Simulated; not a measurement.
Reactions of CH8Al2Si, SMILES `[CH3][AlH][SiH2][AlH2]`.

Gas-phase electronic energies from the program, PBE0-D4/def2-TZVP geometries. CBS: MP2 limit from def2 TZ/QZ plus the TZ coupled-cluster correction, frozen cores. This one scheme is used for every species. For Br, Ge outer-core shells are correlated without core-valence functions, which leaves a few kJ/mol of doubt a bond. Scalar relativity is left out up to krypton. One conformer a species, not always the lowest. Close contacts that the SMILES don't draw, and that count in the energies: H···Al 1.99 Å in `[AlH2][SiH2][SiH]1C[SiH2]1`; Br···Al 2.67 Å in `[CH3][AlH][SiH2]Br`.

Question: Order these by ΔE at CCSD(T)/CBS, lowest first. (An estimate is asked.)
A. `[CH3][AlH][SiH2][AlH2]` + `C[SiH](N)S` → `[CH3][AlH][SiH2]S` + `C[SiH](N)[AlH2]`
B. `[CH3][AlH][SiH2][AlH2]` + `[CH3][Al]([NH2])[Br]` → `[CH3][AlH][SiH2]Br` + `[CH3][Al]([NH2])[AlH2]`
C. `[CH3][AlH][SiH2][AlH2]` + `C[O][AlH2]` → `[AlH2][O][AlH2]` + `[CH3][AlH][SiH2]C`
D. `[CH3][AlH][SiH2][AlH2]` + `N=CF` → `N=[CH][AlH2]` + `[CH3][AlH][SiH2]F`
E. `[CH3][AlH][SiH2][AlH2]` + `[SiH3][S][GeH3]` → `[CH3][AlH][S][GeH3]` + `[AlH2][SiH2][SiH3]`
F. `[CH3][AlH][SiH2][AlH2]` + `F[SiH2][SiH]1C[SiH2]1` → `[AlH2][SiH2][SiH]1C[SiH2]1` + `[CH3][AlH][SiH2]F`

Answer: C (-237.5 kJ/mol), D (-117.1 kJ/mol), E (-58.6 kJ/mol), F (-1.7 kJ/mol), A (+50.0 kJ/mol), B (+96.0 kJ/mol).

Largest T1 diagnostic: 0.014, for `[AlH2][SiH2][SiH]1C[SiH2]1`.

Wall times of runs on species here (5 to 14 atoms): PBE0-D4/def2-TZVP relaxation (18 runs), 7 s to 2.1 min each; PBE0-D4/def2-TZVP vibrational analysis (11 runs), 18 s to 2.6 min each. They ran on 2 to 4 threads of various AMD EPYC, Arm Neoverse and Intel Xeon processors (where recorded). Some hosts were shared, so the times are rough. The program was a development build.
